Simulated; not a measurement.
The chlorine ion Cl4+, 13 electrons, occupied as [Ne] 3s1 3p1 4s1 (not the ground configuration).

All-electron calculation, scalar-relativistic Kohn-Sham, HCTH/407, spin-polarised, spherical densities, point nucleus; open shells are filled with parallel spins first. Program: a radial shooting solver on a logarithmic mesh with Libxc functionals.

Energy parts (Ry):
part                       energy
total                  -910.55216
kinetic                 914.62672
electron-nucleus      -2104.26258
Hartree                 331.72522
exchange-correlation    -52.64152

Orbitals (lengths in bohr, moments of r in powers of bohr; <r^-3> diverges for s and p1/2):
1s up: occ. 1; eigenvalue (Ry) -207.8284; <r^2> 0.01115
1s down: occ. 1; eigenvalue (Ry) -207.7741; <r^2> 0.01115
2s up: occ. 1; eigenvalue (Ry) -24.13344; <r^2> 0.2310
2s down: occ. 1; eigenvalue (Ry) -24.08731; <r^2> 0.2304
2p up: occ. 3; eigenvalue (Ry) -19.69845; <r^2> 0.2015; <r^-3> 104.1
2p down: occ. 3; eigenvalue (Ry) -19.63825; <r^2> 0.2008; <r^-3> 104.0
3s up: occ. 1; eigenvalue (Ry) -6.03943; <r^2> 1.960
3p up: occ. 1; eigenvalue (Ry) -4.95917; <r^2> 2.221; <r^-3> 13.70
3d up: occ. 0; eigenvalue (Ry) -3.43451; <r^2> 2.680; <r^-3> 1.088
4s up: occ. 1; eigenvalue (Ry) -2.46673; <r^2> 9.100
4p up: occ. 0; eigenvalue (Ry) -2.12344; <r^2> 10.57; <r^-3> 3.789

The highest occupied level is 4s up at -33.562 eV. The configuration is held as typed, so some empty levels lie below it. Spin moment in Bohr magnetons: 3.

Cost: the calculation behind this took 0.12 s on one thread (processor not recorded).
